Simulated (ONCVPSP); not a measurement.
Plane-wave convergence, ONCV potential for polonium (Po)

| Property | Result |
| --- | --- |
| Element | Po (Z = 84) |
| Generator | ONCVPSP 4.0.1 |
| Type | optimised norm-conserving Vanderbilt (ONCV) |
| Functional | PBEsol |
| Relativity | fully relativistic |
| Frozen core | [Xe] 4f14 |
| Valence charge | 16 |
| Reference configuration | 5d10 6s2 6p4 |
| Partial waves | 6s: rc 1.80 bohr, ncon 3, nbas 7, qcut 2.9 1/bohr, 1 projector; 6p: rc 2.20 bohr, ncon 3, nbas 6, qcut 3.5 1/bohr, 3 projectors, debl 2.8 Ha; 5d: rc 1.25 bohr, ncon 4, nbas 8, qcut 6.9 1/bohr, 1 projector |
| Local potential | polynomial inside 1.00 bohr (lpopt 5, dvloc0 0 Ha) |
| Core correction | Teter function, fcfact 4.75, rcfact 1.65 |

Open shells are filled in proportion to 2j + 1.

**Question.** For each optimised wave give the share of its norm inside rc, the residual kinetic energy above qcut (Ha) and the cutoffs (Ha) for errors of 10, 1, 0.1 and 0.01 mHa per electron.

**Answer.**

```
               wave  norm inside rc  residual KE  10 mHa  1 mHa  0.1 mHa     0.01 mHa
                 6s           0.384      2.1e-02     5.9   36.7     58.8  not reached
           6p j=3/2           0.268      6.1e-04     2.2    5.6     16.9         27.6
p projector 2 j=3/2           0.133      3.5e-02     7.3   14.5     26.2         37.5
p projector 3 j=3/2           0.133      1.9e-01    17.2   42.8     66.0  not reached
           6p j=1/2           0.410      1.3e-03     2.0    6.8     22.2         43.0
p projector 2 j=1/2           0.142      3.9e-02     7.7   23.9     30.7         43.0
p projector 3 j=1/2           0.157      1.7e-01    15.3   28.7     48.5         94.0
           5d j=5/2           0.609      3.4e-03    21.3   27.4     71.3        132.8
           5d j=3/2           0.645      6.2e-03    22.5   40.3    121.9        148.5
```

The occupied waves need 40 Ha and 122 Ha for 1 and 0.1 mHa. Note: ghosts flagged at negative energy: s at -387.3 eV, p3/2 at -20.3 eV, s at -0.32 eV; GHOST(+) flagged for p1/2 at 2.94 eV. A true bound ghost makes a file unfit for plane-wave use.

The ONCVPSP run behind this took 8 s of wall time on one thread (processor not recorded).
